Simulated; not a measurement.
Question: The mean radii <r> (bohr) of the occupied orbitals of an atom or ion are listed with their occupations. All-electron calculation, scalar-relativistic Kohn-Sham, PBE, spin-polarised, spherical densities, finite nucleus; Fermi nuclear charge, rms radius of each element as measured or else 0.836 A^(1/3) + 0.57 fm. Program: a radial shooting solver on a logarithmic mesh with Libxc functionals.

orbital  occ.      <r>
1s up       1  0.01504
1s down     1  0.01504
2s up       1  0.06326
2s down     1  0.06325
2p up       3  0.05799
2p down     3  0.05799
3s up       1   0.1620
3s down     1   0.1619
3p up       3   0.1643
3p down     3   0.1642
3d up       5   0.1487
3d down     5   0.1487
4s up       1   0.3315
4s down     1   0.3316
4p up       3   0.3460
4p down     3   0.3462
4d up       5   0.3458
4d down     2   0.3460

Name the element and its charge. Open shells, if any, are filled with parallel spins first.

Answer: Z = 86, radon, charge +43: Rn43+ in [Kr] 4d7. The 1s radius gives Z: for a bare nucleus <r> = (2 gamma + 1)/(2Z) with gamma = sqrt(1 - (Z/c)^2), 0.01487 bohr for Z = 86, and screening makes it slightly larger (0.01504 here). The occupations add up to 43, and the charge is Z minus that.

Timing: the calculation behind this took 0.17 s (wall time) on one thread (processor not recorded).
